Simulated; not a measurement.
## One arrangement of a pair

The pair of SiH4 (SMILES [SiH4], atoms 1–5) and CS2 (SMILES S=C=S, atoms 6–8), both closed shells, in one local arrangement (a lower one may exist), relaxed at PBE0-D4/def2-TZVP:

```
8
angstrom
Si -0.0127 -0.1462 -1.4247
H -1.1453 0.5177 -0.7318
H 1.0505 0.8498 -1.7108
H -0.4928 -0.7318 -2.7029
H 0.5328 -1.2253 -0.5635
S -1.0711 -0.7811 2.7602
C 0.0228 0.2459 2.3821
S 1.1159 1.2709 1.9914
```

Computed with an electronic-structure code (basis: def2-TZVPPD, with def2-QZVPPD for the basis limit); correlated methods freeze the cores. B3LYP uses VWN-RPA correlation. Extrapolation: Hartree–Fock as exp(−7.88 √X), correlation as X^−2.97. Interaction energies count from these two fragments, frozen as in the pair, with the counterpoise correction; negative means bound.

**Question.** What is the interaction energy by CCSD(T) at an estimated basis limit (MP2 extrapolated from triple and quadruple zeta, plus CCSD(T) − MP2 in triple zeta)? (To be estimated.)

**Answer.** The calculation gives: -1.64 kcal/mol. Hartree–Fock alone gives 1.10 kcal/mol at the basis limit, so without correlation the pair would not bind at this distance. It counts from the two fragments frozen as in the pair.

The same quantity by other methods in triple zeta, and each one's difference from that estimate:
| method | E_int (kcal/mol) | difference |
| --- | --- | --- |
| PBE-D4 | -1.72 | -0.09 |
| revPBE-D4 | -1.32 | 0.32 |
| BLYP-D4 | -1.42 | 0.21 |
| r2SCAN-D4 | -1.36 | 0.27 |
| B97M-V | -1.40 | 0.23 |
| PBE0-D4 | -1.65 | -0.01 |
| B3LYP-D4 | -1.58 | 0.05 |
| HSE06-D4 | -1.64 | 0.00 |
| wB97X-V | -1.53 | 0.11 |
| wB97M-V | -1.58 | 0.06 |
| B2PLYP | -0.18 | 1.46 |
| HF | 1.12 | 2.75 |
| MP2 | -1.66 | -0.02 |
| CCSD | -0.88 | 0.75 |
| CCSD(T) | -1.27 | 0.37 |
Differences are method less estimate.

Basis-set superposition shift (counterpoise-corrected less uncorrected): CCSD(T) 0.41; MP2 0.40; HF 0.04; PBE0-D4 0.04; wB97M-V 0.05 kcal/mol.

T1 diagnostic: at most 0.021.

For scale, one of the runs: CCSD(T)/def2-TZVPPD, 255 basis functions, launched by `dft run in.yaml --threads 4 --pin off --events-out ev --progress --plain --max-ram 9574MiB`. Hardware: 4 CPU threads of an Arm Neoverse V1, shared host. Wall time 83 s; peak host memory 5.1 GiB.
